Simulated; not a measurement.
Consider the formal exchange of groups at the Al–O bond: `C[SiH2][AlH][OH]` + `BC` → `C[BH][AlH][SiH2]C` + H₂O.

Gas-phase electronic energies from the program, PBE0-D4/def2-TZVP geometries. CBS: MP2 limit from def2 TZ/QZ plus the TZ coupled-cluster correction, frozen cores. This one scheme is used for every species. Functionals use def2-TZVPP. B3LYP here is the variant with VWN-RPA as its local correlation; programs differ in this. One conformer a species, not always the lowest.

`C[SiH2][AlH][OH]`:

Z-matrix (Å, degrees):
```
C
Si 1 1.881
H 1 1.092 2 110.6
H 1 1.092 2 110.6 3 -119.2
H 1 1.092 2 111.0 3 120.4
Al 2 2.449 1 113.6 3 60.3
H 2 1.496 1 109.6 3 -177.5
H 2 1.495 1 109.6 3 -62.3
O 6 1.702 2 115.2 1 3.3
H 6 1.593 2 126.6 1 -176.8
H 9 0.956 6 123.1 2 179.7
```

`BC`:

Z-matrix (Å, degrees):
```
C
B 1 1.548
H 1 1.091 2 115.2
H 1 1.105 2 103.3 3 -114.8
H 1 1.091 2 115.2 3 130.4
H 2 1.199 1 120.9 3 -157.0
H 2 1.199 1 120.9 3 26.7
```

`C[BH][AlH][SiH2]C`:

Z-matrix (Å, degrees):
```
C
B 1 1.559
H 1 1.105 2 103.2
H 1 1.091 2 117.4 3 116.8
H 1 1.094 2 113.9 3 -113.0
Al 2 2.125 1 126.9 3 -97.5
H 2 1.208 1 115.2 3 76.8
Si 6 2.469 2 121.4 1 83.5
H 6 1.599 2 121.2 1 -97.5
C 8 1.886 6 114.2 2 -1.2
H 8 1.496 6 109.9 2 121.3
H 8 1.497 6 109.4 2 -123.2
H 10 1.092 8 110.8 6 60.3
H 10 1.092 8 111.1 6 -179.5
H 10 1.093 8 110.8 6 -59.3
```

H₂O:

Cartesian coordinates in Å:
```
O 0.279 0.246 -0.114
H 0.265 -0.294 0.679
H -0.545 0.049 -0.565
```

```tsv
level	ΔE (kcal/mol)	difference from CCSD(T)/CBS
PBE-D4	37.0	-3.8
r2SCAN-D4	41.2	0.4
PBE0-D4	37.9	-2.9
B3LYP-D4	42.0	1.2
ωB97X-V	41.7	0.9
ωB97M-V	42.3	1.5
B2PLYP	43.7	2.9
PBE	37.7	-3.1
r2SCAN	41.5	0.7
PBE0	38.6	-2.2
B3LYP	43.0	2.2
HF/def2-TZVPP	45.7	4.9
MP2/def2-TZVPP	43.6	2.8
SCS-MP2/def2-TZVPP	44.0	3.2
CCSD/def2-TZVPP	41.7	0.9
CCSD(T)/def2-TZVPP	41.1	0.3
HF/def2-QZVPP	45.9	5.1
MP2/def2-QZVPP	43.5	2.7
SCS-MP2/def2-QZVPP	43.9	3.1
HF/CBS(def2)	45.9	5.1
MP2/CBS(def2)	43.3	2.5
CCSD/CBS(def2)	41.4	0.6
CCSD(T)/CBS	40.8	0
```

Largest T1 diagnostic among the species: 0.012.

The D4 term adds −1.0 kcal/mol with B3LYP and −0.6 kcal/mol with PBE0; it sums over pairs of atoms, weighted by their polarisabilities, and B3LYP, whose exchange is more repulsive, gets the larger term. From PBE to PBE0 (25 % exact exchange), in def2-TZVPP and without D4, ΔE moves by +0.9 kcal/mol. In def2-TZVPP, CCSD(T) changes the Hartree–Fock value by −4.5 kcal/mol (the triples alone add −0.5 kcal/mol) and MP2 changes it by −2.0 kcal/mol.

CCSD(T)/CBS has its own doubt, a few kJ/mol and more with outer-core shells, so smaller differences from it don't rank the levels.

Wall times of runs on species here (3 to 15 atoms): PBE-D4/def2-TZVPP single point (4 runs), 0.25 to 4.2 s each on 2 to 4 threads; B97M-V/def2-TZVPP single point (3 runs), 0.55 to 8.5 s each on 2 threads; B3LYP-D4/def2-TZVPP single point (4 runs), 0.25 to 8.5 s each on 2 to 4 threads; wB97M-V/def2-TZVPP single point (4 runs), 0.55 to 20 s each on 2 to 4 threads; MP2/def2-QZVPP single point (2 runs), 22 to 45 s each on 2 to 4 threads; CCSD(T)/def2-TZVPP single point (4 runs), 0.3 s to 22 min each on 2 to 4 threads. They ran on Arm Neoverse V1 or Intel Xeon Platinum 8488C (where recorded). Some hosts were shared, so the times are rough. The program was a development build.
